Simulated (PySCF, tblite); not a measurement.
Isomers of C4H10N2Si. Computed values, GFN2-xTB/tblite, gas phase, harmonic and unscaled. Errors from tens to a few hundred cm⁻¹ against measured bands are possible. Modes of hydrogen on silicon can be 10 to 20 % off. One conformer each.

Electronic energies: PBE0/pcSseg-1 single points on the GFN2-xTB geometries (PySCF, gas phase).

```csv
SMILES,"electronic energy, lowest = 0 (kJ/mol)"
CCNC[SiH2]C#N,85.6
CC1=NN([SiH3])CC1,84.8
C=CN1CCN[SiH2]1,0.0
```

Task: How do GFN2-xTB zero-point energies change the relative energies?

Result: 
```
           SMILES  ZPE (kJ/mol)  of it from modes above 1550 cm⁻¹  electronic (kJ/mol)  with ZPE, lowest = 0 (kJ/mol)  lowest mode (cm⁻¹)  rings
  C=CN1CCN[SiH2]1         356.6                             183.1                  0.0                            0.0                  94      1
CC1=NN([SiH3])CC1         347.0                             175.4                 84.8                           75.2                  51      1
    CCNC[SiH2]C#N         350.8                             185.3                 85.6                           79.8                  45      0
```

The zero-point energies span 9.6 kJ/mol, from `CC1=NN([SiH3])CC1` to `C=CN1CCN[SiH2]1`. The order is unchanged.

Task: And how do the electronic energies of GFN2-xTB itself compare?

Result: `C=CN1CCN[SiH2]1` 0.0; `CC1=NN([SiH3])CC1` 37.7; `CCNC[SiH2]C#N` 249.1 kJ/mol, lowest = 0. Against the energies above, taken from the same isomer `C=CN1CCN[SiH2]1`, the largest difference is 163.5 kJ/mol.

Task: What do entropy and thermal enthalpy add at 298.15 K and 1 bar (rigid rotor, harmonic oscillator, one conformer each)?

Result: 
```csv
SMILES,point group,symmetry number,S (J/(mol K)),H − H(0) (kJ/mol),ZPE + H − H(0) − TS (kJ/mol)
C=CN1CCN[SiH2]1,C1,1,365.6,24.02,271.6
CC1=NN([SiH3])CC1,C1,1,387.6,25.93,257.4
CCNC[SiH2]C#N,C1,1,405.2,28.02,258.0
```

Wall-clock times with 17 atoms in the input, where recorded: PBE0/pcSseg-1 NMR shielding in PySCF (3 runs), 18 to 79 s each. They ran on one thread of Arm Neoverse N1 (where recorded). Each time covers all that its run computed. Some hosts were shared with other jobs, which can slow a run.
